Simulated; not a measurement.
Total energies of MoO2(NHtBu)2 (C8H20MoN2O2) from the program at PBE-D4/def2-SVP, gas phase (1 Eh = 27.2114 eV = 2625.5 kJ/mol). The reference geometry is relaxed at PBE-D4/def2-SVP.

Cartesian coordinates in Å:
```
Mo -1.0401 -0.9008 1.0690
O -1.1649 0.4678 2.0935
O -1.9160 -2.2730 1.5898
N 0.8219 -1.4769 0.9716
C 2.1243 -0.8353 1.2454
C 2.5211 -1.1139 2.7108
C 3.1669 -1.4432 0.2877
C 2.0224 0.6787 1.0097
H 0.9285 -2.4972 0.8905
H 3.5146 -0.6798 2.9472
H 1.7735 -0.6748 3.4017
H 2.5693 -2.2052 2.9051
H 3.2567 -2.5397 0.4401
H 4.1681 -0.9986 0.4602
H 2.8806 -1.2625 -0.7681
H 1.2418 1.1322 1.6523
H 1.7752 0.8953 -0.0493
H 2.9886 1.1684 1.2428
N -1.7500 -0.4624 -0.6951
C -2.0224 0.7910 -1.4285
C -1.0739 1.8985 -0.9469
C -1.7947 0.5252 -2.9290
C -3.4873 1.2083 -1.1781
H -2.2078 -1.2599 -1.1573
H -1.2944 2.8472 -1.4753
H -1.1843 2.0752 0.1414
H -0.0183 1.6289 -1.1529
H -0.7487 0.2083 -3.1158
H -1.9967 1.4371 -3.5269
H -2.4708 -0.2745 -3.2995
H -3.6527 1.4028 -0.0992
H -4.1854 0.4054 -1.4933
H -3.7451 2.1275 -1.7438
```

```
                state   geometry  energy (Eh)
     charge 0 singlet  reference   -644.13988
     charge 1 doublet  reference   -643.85072
    charge -1 doublet  reference   -644.12755
free Mo atom (septet)          –    -68.10157
free O atom (triplet)          –    -74.91467
free N atom (quartet)          –    -54.46658
free C atom (triplet)          –    -37.75124
free H atom (doublet)          –     -0.49863
```

In the def2 sets Mo takes a core potential; there is no spin–orbit coupling.

Work out the vertical ionisation energy to the doublet.

E(charge 1 doublet) − E(charge 0 singlet) = -643.85072 − (-644.13988) = 0.28916 Eh = 7.87 eV. For comparison, −ε of the highest occupied level is 5.40 eV at this level, 2.47 eV less.

Work out the vertical electron affinity, to the doublet.

E(charge 0 singlet) − E(charge -1 doublet) = -644.13988 − (-644.12755) = -0.01233 Eh = -0.34 eV; negative, so the extra electron isn't bound. The basis lacks diffuse functions, which makes affinities too small.

Give the fundamental gap IE − EA, the Mulliken electronegativity (IE + EA)/2 and the hardness (IE − EA)/2.

From the values in Eh: IE − EA = 0.28916 − (-0.01233) = 0.30149 Eh = 8.20 eV; (IE + EA)/2 = 3.77 eV; (IE − EA)/2 = 4.10 eV. The HOMO–LUMO gap of the same run is 2.91 eV, 5.29 eV smaller than the fundamental gap.

What is the binding energy per atom against free atoms?

Atoms: 1 × (-68.10157) + 2 × (-74.91467) + 2 × (-54.46658) + 8 × (-37.75124) + 20 × (-0.49863) = -638.84659 Eh. Binding: -638.84659 − (-644.13988) = 5.29329 Eh = 144.04 eV, or 4.36 eV for each of 33 atoms (no zero-point energy, no counterpoise term).

At PBE-D4/def2-SVP the highest occupied level of the charge -1 doublet lies above zero (up to 3.14 eV). Energy differences disagree on whether the electron is bound (positive means bound): -0.34 eV (vertical, against the charge 0 singlet, at PBE-D4/def2-SVP), but 0.05 eV at PBE0-D4/def2-SVP.

Time and hardware: 3 timed runs behind this (PBE-D4/def2-SVP single point; inputs of 33 atoms) took 5 to 13 s of wall time each, on 4 threads of Intel Xeon Platinum 8488C. Launch command: `dft run in.yaml --threads 4 --pin off --events-out ev --progress --plain --max-ram 6963MiB`. The hosts were shared, and the program was a development build.
